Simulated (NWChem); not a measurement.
Molecule: CH₆FInO; SMILES of its parts OC.[InH2][F]

```xyz
10

In     0.2243    -0.7180    -0.0057
H      0.9043    -0.6647    -1.5815
H      0.5311    -1.5001     1.4844
F     -1.7266    -0.1150    -0.0946
C      0.4155     2.6393    -0.2849
O     -0.0065     1.5517     0.5094
H      0.2925     2.4432    -1.3641
H      1.4801     2.8199    -0.0821
H     -0.1437     3.5514    -0.0213
H     -0.9548     1.3190     0.3287
```
Atoms are numbered in this order, from 1.

Computed with NWChem. Medium grid unless said otherwise, to which SCAN and Minnesota functionals are sensitive. Geometry: optimised at PBE0/def2-SVP. No frequency run checked for a minimum. def2 effective core potentials on In; no spin-orbit coupling.

Q: Order these by “dipole (D)”, lowest first: M05-2X/def2-SVP; r2SCAN0/def2-SVP; B97-2/def2-SVP; TPSS/def2-SVP.

A: TPSS/def2-SVP (2.73), B97-2/def2-SVP (2.85), r2SCAN0/def2-SVP (2.92), M05-2X/def2-SVP (2.99)
